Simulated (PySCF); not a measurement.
Benzofuran, C8H6O.
SMILES with atom numbers: `[cH:1]1[cH:2][cH:3][c:4]2[o:5][cH:6][cH:7][c:8]2[cH:9]1`

Geometry (PBE0-D3(BJ)/def2-SVP, Å), atoms numbered from 1 in this order:
```
atom  x, y, z in Å
C1    -2.0438   -0.6856    0.0044
C2    -2.0531    0.7196   -0.0542
C3    -0.8697    1.4512   -0.0637
C4     0.3110    0.7199   -0.0123
O5     1.5670    1.2256   -0.0115
C6     2.4139    0.1671    0.0474
C7     1.7543   -1.0190    0.0856
C8     0.3534   -0.6855    0.0471
C9    -0.8532   -1.4001    0.0555
H10   -2.9945   -1.2234    0.0098
H11   -3.0084    1.2478   -0.0929
H12   -0.8582    2.5412   -0.1088
H13    3.4727    0.4152    0.0555
H14    2.2046   -2.0075    0.1346
H15   -0.8564   -2.4913    0.1007
```

Definitions: NICS(0) = −σiso at the ring centroid; NICS(1) = −σiso and NICS(1)zz = −σzz at ±1 Å along the ring normal z. Level: GIAO PBE0/pcSseg-1 (PySCF, non-relativistic, gas phase) on the PBE0-D3(BJ)/def2-SVP geometry, one conformer.

Ring bond lengths (Å), with Mayer bond orders in brackets: C1–C2 1.407 (1.39), C2–C3 1.391 (1.47), C3–C4 1.390 (1.40), C4–C8 1.407 (1.27), C8–C9 1.402 (1.30), C9–C1 1.389 (1.49); C4–O5 1.354 (0.98), O5–C6 1.357 (1.07), C6–C7 1.358 (1.64), C7–C8 1.441 (1.18), C8–C4 1.407 (1.27).

**Question.** Give the NICS values of each ring in ppm.

**Answer.** 
```
             ring                                               type  NICS(0)  NICS(1), two faces  NICS(1)zz, two faces  rms pucker (Å)  centre to ring atoms, mean (Å)
C1–C2–C3–C4–C8–C9   6-membered carbocycle; formal bonds all aromatic    -10.5       -12.1 / -12.1         -30.2 / -30.2            0.00                            1.40
   C4–O5–C6–C7–C8  5-membered ring with O; formal bonds all aromatic    -10.9       -10.1 / -10.1         -24.2 / -24.2            0.00                            1.18
```

**Question.** What do they say, and how far can they be read as aromaticity?

**Answer.** 
- C1–C2–C3–C4–C8–C9: mean NICS(1)zz -30.2 ppm, shielded, aromatic by this magnetic criterion (flat ring, no four-coordinate atom), though in fused rings the probe also feels the neighbouring ring.
- C4–O5–C6–C7–C8: mean NICS(1)zz -24.2 ppm, shielded. For a flat ring without four-coordinate atoms the NICS criterion counts such a value as aromatic, though in fused rings the probe also feels the neighbouring ring.

**Question.** What does the geometric index give? HOMA takes Krygowski's 1993 parameters.

**Answer.** 
- C1–C2–C3–C4–C8–C9: HOMA 0.96 = 1 − EN − GEO, with mean bond length 1.398 Å, EN = α(Ropt − mean)² = 0.025 and GEO = α × variance = 0.016. The geometric and the magnetic index point the same way.
- C4–O5–C6–C7–C8: HOMA 0.28; the largest term is that of O5–C6, α(R − Ropt)² = 1.33. The geometric and the magnetic index disagree.

**Question.** At the first NICS(1) probe listed for ring C4–O5–C6–C7–C8, 1 Å off the ring, how large is the induced field along the normal in 11.7 T applied along it?

**Answer.** NICSzz × B0 = -24.2 ppm × 11.7 T = -283 μT, against the applied field.

**Question.** How do the values depend on the level or the medium?

**Answer.** 
```json
{"level": "PBE0/pcSseg-1, gas", "NICS(0), C1–C2–C3–C4–C8–C9": "-10.5", "mean NICS(1)zz, C1–C2–C3–C4–C8–C9": "-30.2", "NICS(0), C4–O5–C6–C7–C8": "-10.9", "mean NICS(1)zz, C4–O5–C6–C7–C8": "-24.2"}
{"level": "wB97X-D/pcSseg-1, gas", "NICS(0), C1–C2–C3–C4–C8–C9": "-10.4", "mean NICS(1)zz, C1–C2–C3–C4–C8–C9": "-30.1", "NICS(0), C4–O5–C6–C7–C8": "-10.5", "mean NICS(1)zz, C4–O5–C6–C7–C8": "-23.6"}
{"level": "PBE0/pcSseg-1, IEF-PCM acetonitrile", "NICS(0), C1–C2–C3–C4–C8–C9": "-10.3", "mean NICS(1)zz, C1–C2–C3–C4–C8–C9": "-30.2", "NICS(0), C4–O5–C6–C7–C8": "-10.7", "mean NICS(1)zz, C4–O5–C6–C7–C8": "-24.2"}
{"level": "PBE0/pcSseg-1, IEF-PCM dimethylsulfoxide", "NICS(0), C1–C2–C3–C4–C8–C9": "-10.3", "mean NICS(1)zz, C1–C2–C3–C4–C8–C9": "-30.2", "NICS(0), C4–O5–C6–C7–C8": "-10.7", "mean NICS(1)zz, C4–O5–C6–C7–C8": "-24.2"}
```

The geometry is the same throughout; the continuum's cavity takes Bondi-type radii × 1.2.

Wall times with 15 atoms in the input: PBE0/pcSseg-1 NMR shielding (3 runs), 24 to 26 s each; wB97X-D/pcSseg-1 NMR shielding, 31 s. They ran on one thread of Intel Xeon at 2.6 GHz (where recorded). Each time covers all that its run computed. Some hosts were shared with other jobs, which can slow a run.
